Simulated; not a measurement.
Values are calculated unless marked as measured or tabulated.
Neutral livermorium, 116 electrons, occupied as [Rn] 5f14 6d10 7s2 7p4 (a chosen configuration; the ground configuration is not known). Level of theory: scalar-relativistic Kohn-Sham, PBE, spin-polarised, spherical densities, finite nucleus; open shells are filled with parallel spins first (spin-orbit coupling, left out, can overturn this in heavy ions); Fermi nuclear charge, rms radius 6.12 fm (estimated from 0.836 A^(1/3) + 0.57 fm) (a radial shooting solver on a logarithmic mesh with Libxc functionals).

Normalised radial functions P(r) = r R(r), r in bohr:

r,6p down,7s down,7p down
0.001131,0.0093,0.0767,0.0028
0.001558,0.0150,0.0843,0.0045
0.002146,0.0238,0.0893,0.0072
0.002955,0.0377,0.0892,0.0114
0.00407,0.0586,0.0809,0.0177
0.005604,0.0893,0.0608,0.0270
0.007718,0.1314,0.0257,0.0396
0.01063,0.1833,-0.0238,0.0553
0.01464,0.2352,-0.0793,0.0710
0.02016,0.2629,-0.1196,0.0793
0.02776,0.2252,-0.1118,0.0679
0.03823,0.0814,-0.0305,0.0244
0.05264,-0.1543,0.1001,-0.0468
0.07192,-0.3394,0.1718,-0.1024
0.09904,-0.2523,0.0649,-0.0755
0.1364,0.1690,-0.1664,0.0521
0.1878,0.4797,-0.1993,0.1440
0.2587,0.1099,0.1194,0.0281
0.3562,-0.5827,0.3105,-0.1778
0.4906,-0.4600,-0.0703,-0.1187
0.6756,0.5454,-0.4600,0.1928
0.9303,1.1860,-0.1242,0.2890
1.281,0.9138,0.5814,-0.0353
1.764,0.3658,0.8623,-0.4633
2.43,0.0769,0.6155,-0.6454
3.346,0.0076,0.2606,-0.5459
4.608,0.0003,0.0644,-0.3234
6.346,0.0000,0.0083,-0.1343
8.739,0.0000,0.0005,-0.0359

6p down: eigenvalue -94.280 eV, 4 radial nodes at r = 0.0431, 0.122, 0.271, 0.575 bohr, <r> = 1.05 bohr, 90 % of the charge inside 1.48 bohr. 7s down: eigenvalue -21.019 eV, 6 radial nodes at r = 0.00920, 0.0414, 0.109, 0.234, 0.471, 0.985 bohr, <r> = 1.95 bohr, 90 % of the charge inside 2.79 bohr. 7p down: eigenvalue -4.555 eV, 5 radial nodes at r = 0.0430, 0.122, 0.269, 0.559, 1.25 bohr, <r> = 3.08 bohr, 90 % of the charge inside 4.64 bohr.

Timing: the calculation behind this took 4.7 s on one thread (processor not recorded).
